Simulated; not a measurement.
**Nudged elastic band run: BClH₆N₂**

input.yaml

```yaml
crystal:
  periodic: [false, false, false]
  atoms:
    - { symbol: B, position_ang: [0.09685, 0.298813, 0.118674] }
    - { symbol: Cl, position_ang: [0.147775, -0.843069, 1.630348] }
    - { symbol: "N", position_ang: [1.269452, 0.276728, -0.762011] }
    - { symbol: H, position_ang: [2.120029, -0.096917, -0.32601] }
    - { symbol: H, position_ang: [1.110744, -0.24089, -1.629417] }
    - { symbol: H, position_ang: [-0.97537, 0.222931, -0.454113] }
    - { symbol: "N", position_ang: [0.110024, 1.743498, 0.859856] }
    - { symbol: H, position_ang: [0.960901, 1.817288, 1.442281] }
    - { symbol: H, position_ang: [0.138777, 2.482402, 0.139636] }
    - { symbol: H, position_ang: [-0.708781, 1.867015, 1.475158] }
basis:
  gaussian: { orbitals: "6-31G*" }
hamiltonian:
  xc: lda
neb:
  order_check: false
  images: 1
  f_tol: 0.05
  max_iterations: 60
  climbing: true
  final_atoms:
    - { symbol: B, position_ang: [0.16220557, 0.81785661, -0.54378] }
    - { symbol: Cl, position_ang: [-0.20408095, -0.22998955, 2.89237284] }
    - { symbol: "N", position_ang: [1.28929936, 0.06856413, -0.86422175] }
    - { symbol: H, position_ang: [1.28466879, -0.59581186, -1.63548837] }
    - { symbol: H, position_ang: [2.12909043, 0.01601995, -0.28505746] }
    - { symbol: H, position_ang: [-0.83533629, 0.74266851, -1.2173353] }
    - { symbol: "N", position_ang: [0.14186936, 1.65179921, 0.64526165] }
    - { symbol: H, position_ang: [1.03032626, 2.02951737, 0.99461463] }
    - { symbol: H, position_ang: [-0.59611767, 2.35883754, 0.70317108] }
    - { symbol: H, position_ang: [-0.13152387, 0.66833708, 1.80486468] }
  initial_path:
    images:
      - { positions_ang: [[0.09685, 0.298813, 0.118674], [0.147775, -0.843069, 1.630348], [1.269452, 0.276728, -0.762011], [2.120029, -0.096917, -0.32601], [1.110744, -0.24089, -1.629417], [-0.97537, 0.222931, -0.454113], [0.110024, 1.743498, 0.859856], [0.960901, 1.817288, 1.442281], [0.138777, 2.482402, 0.139636], [-0.708781, 1.867015, 1.475158]] }
      - { positions_ang: [[-0.03308178, 0.0281908, -0.02354276], [-0.03872194, -0.03963882, 2.18540887], [1.309809, -0.00901043, -0.79662407], [1.73491684, -0.9390014, -1.07601509], [1.80310515, 0.89553787, -1.04592087], [-1.06099837, 0.09327357, -0.61945128], [0.12782359, 1.75758339, 0.61354885], [0.52862063, 1.93143314, 1.57936571], [-0.18067985, 2.57459901, 0.01285252], [0.07960773, 1.23483187, 1.66478012]] }
      - { positions_ang: [[0.16220557, 0.81785661, -0.54378], [-0.20408095, -0.22998955, 2.89237284], [1.28929936, 0.06856413, -0.86422175], [1.28466879, -0.59581186, -1.63548837], [2.12909043, 0.01601995, -0.28505746], [-0.83533629, 0.74266851, -1.2173353], [0.14186936, 1.65179921, 0.64526165], [1.03032626, 2.02951737, 0.99461463], [-0.59611767, 2.35883754, 0.70317108], [-0.13152387, 0.66833708, 1.80486468]] }
```

Command:

```bash
$ dft run input.yaml --threads 1 --pin off --max-ram 2048MiB --backend cpu --events-out ev --progress --plain --runs-dir out
```

Output, in part (warnings, iteration lines, the closing report on the highest movable image, with atoms numbered from 0):

```
NEB end point (image 0): max|allowed force component| = 1.773e-2 eV/Å (the criterion of neb.relax_end_points is 1.000e-2)
NEB end point (image 2): max|allowed force component| = 1.212e-2 eV/Å (the criterion of neb.relax_end_points is 1.000e-2)
NEB iter   1: max|band force component| = 5.664e0 eV/Å  barrier→ = 6.5607 eV  barrier← = 6.2394 eV  Δτ_max = 0.1937 Å  (84 SCF iters)
NEB iter   2: max|band force component| = 3.355e0 eV/Å  barrier→ = 3.4586 eV  barrier← = 3.1373 eV  Δτ_max = 0.1993 Å  (34 SCF iters)
NEB iter   3: max|band force component| = 2.411e0 eV/Å  barrier→ = 2.1911 eV  barrier← = 1.8698 eV  Δτ_max = 0.1957 Å  (33 SCF iters)
NEB iter   4: max|band force component| = 1.196e0 eV/Å  barrier→ = 1.4456 eV  barrier← = 1.1243 eV  Δτ_max = 0.1956 Å  (27 SCF iters)
NEB iter   5: max|band force component| = 1.281e0 eV/Å  barrier→ = 1.1617 eV  barrier← = 0.8404 eV  Δτ_max = 0.0733 Å  (28 SCF iters)
NEB iter   6: max|band force component| = 1.192e0 eV/Å  barrier→ = 0.9833 eV  barrier← = 0.6620 eV  Δτ_max = 0.0987 Å  (29 SCF iters)
NEB iter   7: max|band force component| = 8.646e-1 eV/Å  barrier→ = 0.7773 eV  barrier← = 0.4560 eV  Δτ_max = 0.1955 Å  (27 SCF iters)
NEB iter   8: max|band force component| = 1.341e0 eV/Å  barrier→ = 0.5615 eV  barrier← = 0.2402 eV  Δτ_max = 0.1009 Å  (34 SCF iters)
NEB iter   9: max|band force component| = 1.239e0 eV/Å  barrier→ = 0.4732 eV  barrier← = 0.1519 eV  Δτ_max = 0.0994 Å  (27 SCF iters)
NEB iter  10: max|band force component| = 2.298e-1 eV/Å  barrier→ = 0.3938 eV  barrier← = 0.0725 eV  CI = image 1  Δτ_max = 0.1977 Å  (27 SCF iters)
NEB iter  11: max|band force component| = 1.063e0 eV/Å  barrier→ = 0.5154 eV  barrier← = 0.1941 eV  CI = image 1  Δτ_max = 0.0995 Å  (33 SCF iters)
NEB iter  12: max|band force component| = 9.449e-1 eV/Å  barrier→ = 0.4815 eV  barrier← = 0.1602 eV  CI = image 1  Δτ_max = 0.0827 Å  (26 SCF iters)
NEB iter  13: max|band force component| = 3.474e-1 eV/Å  barrier→ = 0.3957 eV  barrier← = 0.0744 eV  CI = image 1  Δτ_max = 0.1252 Å  (27 SCF iters)
NEB iter  14: max|band force component| = 1.068e-1 eV/Å  barrier→ = 0.3825 eV  barrier← = 0.0612 eV  CI = image 1  Δτ_max = 0.1971 Å  (26 SCF iters)
NEB iter  15: max|band force component| = 2.192e-1 eV/Å  barrier→ = 0.3765 eV  barrier← = 0.0552 eV  CI = image 1  Δτ_max = 0.0998 Å  (26 SCF iters)
NEB iter  16: max|band force component| = 9.349e-2 eV/Å  barrier→ = 0.3815 eV  barrier← = 0.0602 eV  CI = image 1  Δτ_max = 0.0459 Å  (26 SCF iters)
NEB iter  17: max|band force component| = 5.540e-2 eV/Å  barrier→ = 0.3795 eV  barrier← = 0.0582 eV  CI = image 1  Δτ_max = 0.0432 Å  (28 SCF iters)
NEB iter  18: max|band force component| = 6.936e-2 eV/Å  barrier→ = 0.3771 eV  barrier← = 0.0558 eV  CI = image 1  Δτ_max = 0.0216 Å  (28 SCF iters)
NEB iter  19: max|band force component| = 3.671e-2 eV/Å  barrier→ = 0.3774 eV  barrier← = 0.0561 eV  CI = image 1  Δτ_max = 0.0092 Å  (29 SCF iters)
NEB iter  20: max|band force component| = 3.612e-2 eV/Å  barrier→ = 0.3772 eV  barrier← = 0.0559 eV  CI = image 1  Δτ_max = 0.0000 Å  (57 SCF iters)
Total energy: -16204.61837800 eV, -595.5087415066 hartree
Atom 0 at     0.131710     0.202431     0.221778 Å, force    -0.027314    -0.017016     0.034162 eV/Å
Atom 1 at     0.158685    -0.662357     1.937357 Å, force     0.000033     0.005494    -0.008692 eV/Å
Atom 2 at     1.357116     0.045784    -0.558935 Å, force     0.023633    -0.025744     0.031566 eV/Å
Atom 3 at     1.386721    -0.723722    -1.225984 Å, force    -0.002925     0.009313    -0.030956 eV/Å
Atom 4 at     1.874066     0.849651    -0.913601 Å, force     0.002222     0.006023    -0.020768 eV/Å
Atom 5 at    -0.956018    -0.050037    -0.276896 Å, force     0.014270    -0.001147    -0.001137 eV/Å
Atom 6 at     0.083338     1.725242     0.722443 Å, force    -0.025652     0.021480    -0.006329 eV/Å
Atom 7 at     0.975012     1.930243     1.207708 Å, force    -0.004225    -0.003751     0.003846 eV/Å
Atom 8 at    -0.068882     2.404511    -0.041068 Å, force     0.006935     0.005093     0.005707 eV/Å
Atom 9 at    -0.671346     1.806053     1.421601 Å, force     0.013022     0.000254    -0.007398 eV/Å
Dipole moment:     0.052637     1.315456    -0.434638 e Å
```

The forces met the threshold. The band force fell under the threshold earlier too, but the program's further tests of the path sent the band on. The order of the point at the top wasn't checked. A band with more images between the same ends climbed to 0.62 eV, so this one has probably stepped over the top. So few images can step over the top or miss a turn of the path. The orbitals stay closed-shell, which can raise the energy where a bond breaks towards radicals; this wasn't checked here.

Final band (atoms are numbered from 1 in the order of the input):

| image | path coordinate (Å) | energy (kcal/mol) | B1–Cl2 (Å) | N7–H10 (Å) | Cl2–H10 (Å) |
| --- | --- | --- | --- | --- | --- |
| 0 | 0.00 | 0.0 | 1.90 | 1.03 | 2.85 |
| 1 | 2.12 | 8.7 | 1.92 | 1.03 | 2.65 |
| 2 | 4.81 | 7.4 | 3.61 | 1.54 | 1.41 |

Time of the run: 33 s on 1 thread of Arm Neoverse V1, with other jobs on the host, peak memory 0.094 GiB.
